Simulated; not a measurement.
Isolated molecules relaxed with PBE0-D4/def2-TZVP; ΔE leaves out vibrations. CCSD(T)/CBS adds triple-zeta CCSD(T) − MP2 to the extrapolated MP2 energy (def2 sets, frozen cores). This one scheme is used for every species. Functionals use def2-TZVPP. B3LYP here is the variant with VWN-RPA as its local correlation; programs differ in this. One conformer a species, not always the lowest.

`N=C(O)C[SiH2]Cl` + H–F → `N=C(O)F` + `C[SiH2]Cl`  (substitution at a C–C bond)

CCSD(T)/CBS gives +27.6 kJ/mol.

(1) Another level gave +5.6 kJ/mol. Which?
A. ωB97M-V/def2-TZVPP
B. B3LYP/def2-TZVPP
C. MP2/def2-TZVPP
D. PBE0/def2-TZVPP

Largest T1 diagnostic among the species: 0.013.

Results:

(1) D. PBE0 5.6, B3LYP -0.4, MP2/def2-TZVPP 28.4, ωB97M-V 10.2 kJ/mol.

The D4 term adds +11.5 kJ/mol with B3LYP and +6.6 kJ/mol with PBE0; it sums over pairs of atoms, weighted by their polarisabilities, and B3LYP, whose exchange is more repulsive, gets the larger term. In def2-TZVPP, CCSD(T) changes the Hartree–Fock value by +27.2 kJ/mol (the triples alone add +2.9 kJ/mol) and MP2 changes it by +34.8 kJ/mol.

CCSD(T)/CBS has its own doubt, a few kJ/mol and more with outer-core shells, so smaller differences from it don't rank the levels.

Wall times of runs on species here (2 to 12 atoms): PBE0-D4/def2-TZVPP single point (4 runs), 0.15 to 3.1 s each on 2 threads, plus one NVIDIA H100 GPU for one of the runs; PBE0-D4/def2-TZVP vibrational analysis (3 runs), 1.2 to 74 s each on 2 threads. They ran on AMD EPYC 7R13 or Arm Neoverse V2 (where recorded). Some hosts and some GPUs were shared, and the program was a development build.
